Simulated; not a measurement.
`OBC(F)S` + HCl → `OBC(F)Cl` + H₂S  (substitution at a C–S bond)

Program: an electronic-structure code. Geometries: PBE0-D4/def2-TZVP. ΔE: electronic, gas phase. CBS: MP2 limit from def2 TZ/QZ plus the TZ coupled-cluster correction, frozen cores. This one scheme is used for every species. One conformer a species, not always the lowest.

`OBC(F)S`:

```xyz
9

O     1.252   -1.559   -0.474
B     0.506   -0.516   -0.864
C    -0.088    0.459    0.240
F     0.396    0.084    1.502
S    -1.876    0.425    0.180
H     1.337   -1.594    0.488
H     0.315   -0.336   -2.029
H     0.249    1.487    0.071
H    -2.091    1.549    0.885
```

HCl:

Cartesian coordinates in Å:
```
Cl 0.573 -0.015 0.284
H -0.573 0.015 -0.284
```

`OBC(F)Cl`:

Cartesian coordinates in Å:
```
O 1.111 0.080 1.316
B 0.527 0.630 0.244
C -0.451 -0.250 -0.647
F -0.402 -1.577 -0.288
Cl -2.085 0.385 -0.304
H 0.884 -0.851 1.428
H 0.734 1.775 -0.020
H -0.320 -0.191 -1.729
```

H₂S:

```xyz
3

S     0.319   -0.185   -0.497
H    -0.121   -0.805    0.607
H    -0.198    0.990   -0.110
```

```
   species  CCSD(T)/CBS(def2) energy (Eh)
 `OBC(F)S`                     -638.03383
       HCl                     -460.38127
`OBC(F)Cl`                     -699.43644
       H₂S                     -398.97279
```

(1) Work out ΔE.

Largest T1 diagnostic among the species: 0.013.

Results:

(1) ΔE = (-699.43644) + (-398.97279) − (-638.03383) − (-460.38127) = 0.00587 Eh = +15.4 kJ/mol.

At CCSD(T), def2-SVP lies −3.6 kJ/mol from the extrapolated value and def2-TZVPP −1.2 kJ/mol. Leaving LDA and LC-ωPBE aside and taking each functional with its dispersion term where it has one, the values, not all of them listed here, spread over 2.9 kJ/mol, from BLYP-D4 to PBE-QIDH. LDA lies +3.3 kJ/mol from PBE without D4.

Wall-clock times of runs on species here (2 to 9 atoms): BLYP-D4/def2-TZVPP single point (4 runs), 0.2 to 2.7 s each; CCSD(T)/def2-SVP single point (4 runs), 0.1 to 5.5 s each; PBE0-D4/def2-TZVP relaxation (4 runs), 0.6 to 39 s each; PBE0-D4/def2-TZVP vibrational analysis (4 runs), 1.5 s to 2.6 min each. They ran on 2 threads of Arm Neoverse V1 or Arm Neoverse V2 (where recorded). Some hosts were shared, so the times are rough. The program was a development build.
